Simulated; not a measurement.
Mo III, configuration [Kr] 4d4. All-electron calculation, Dirac Kohn-Sham, BLYP, spin-unpolarised, spherical densities, point nucleus; open shells are shared between the two j in proportion to 2j + 1; speed of light set to 411.108 atomic units (3 times the physical value, a model run). Program: a radial shooting solver on a logarithmic mesh with Libxc functionals.

Radial electron density D(r) = 4 pi r^2 rho(r):

```
   r/bohr * D(r) (the largest magnitude, 64.6, reaches the edge; | marks zero)
 0.003061 |   *
 0.003507 |    *
 0.004018 |      *
 0.004603 |       *
 0.005274 |         *
 0.006042 |           *
 0.006922 |              *
 0.007931 |                 *
 0.009086 |                     *
  0.01041 |                        *
  0.01193 |                            *
  0.01366 |                                *
  0.01553 |                                    *
  0.01779 |                                       *
  0.02038 |                                          *
  0.02335 |                                           *
  0.02676 |                                           *
  0.03065 |                                           *
  0.03512 |                                         *
  0.04024 |                                       *
   0.0461 |                                     *
  0.05281 |                                     *
  0.06051 |                                      *
  0.06932 |                                          *
  0.07942 |                                              *
  0.09026 |                                                   *
   0.1034 |                                                      *
   0.1185 |                                                      *
   0.1357 |                                                   *
   0.1555 |                                             *
   0.1782 |                                       *
   0.2041 |                                   *
   0.2339 |                                  *
   0.2679 |                                     *
    0.307 |                                        *
   0.3517 |                                         *
   0.4029 |                                      *
   0.4616 |                                *
   0.5247 |                       *
   0.6011 |                *
   0.6887 |           *
    0.789 |         *
   0.9039 |         *
    1.036 |         *
    1.186 |        *
    1.359 |       *
    1.557 |     *
    1.784 |   *
    2.044 | *
    2.342 |*
    2.662 |*
     3.05 *
    3.494 *
    4.003 *
    4.586 *
    5.254 *
    6.019 *
```

D(r) has 4 maxima, at r = 0.0259, 0.112, 0.343, 1.02 bohr, and minima at 0.0511, 0.223, 0.841 bohr, inside which lie 2.05, 11.15, 29.18 electrons.

Time and hardware: the calculation behind this took 0.11 s of wall time on one thread (processor not recorded).
